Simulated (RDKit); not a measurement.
Job for RDKit: UFF on CH5NOSn (SMILES C[O][Sn][NH2]).

```python
from rdkit import Chem
from rdkit.Chem import AllChem, rdDetermineBonds

blocks = [
'''9

C    -1.34812958    0.22661956   -0.19150368
O    -0.80725348   -0.74281241   -1.05743590
Sn    1.08349316   -1.39387322   -1.08182062
N     1.73996937   -0.21641810    0.44670826
H    -2.40810777    0.36080150   -0.42577717
H    -1.27353183   -0.07133670    0.86246251
H    -0.85518583    1.20136443   -0.30127175
H     2.69112628   -0.22419269    0.78476145
H     1.17761969    0.44384344    0.96387688
''',
]
mol = None
for b in blocks:
    f = Chem.MolFromXYZBlock(b)
    rdDetermineBonds.DetermineBonds(f, charge=0)
    mol = f if mol is None else Chem.CombineMols(mol, f)
Chem.SanitizeMol(mol)
print(Chem.MolToSmiles(Chem.RemoveHs(mol)))
ff = AllChem.UFFGetMoleculeForceField(mol, vdwThresh=100.0, ignoreInterfragInteractions=False)
e = ff.CalcEnergy()
print(f'UFF energy {e:.6f} kcal/mol')
```

Program output:

```
UFFTYPER: Warning: hybridization set to SP3 for atom 2
C[O][Sn-]=[NH2+]
UFF energy 28.390045 kcal/mol
```

The run finished. Bond perception assigned the charge-separated form C[O][Sn-]=[NH2+], with an Sn=N double bond, in place of the neutral, singly bonded C[O][Sn][NH2]. UFF's terms depend on the assigned bonds, so the energy, a single point at the B3LYP-D3(BJ)/def2-TZVP geometry, is that of the charge-separated form.

Cost: roughly 0.010 core-seconds.
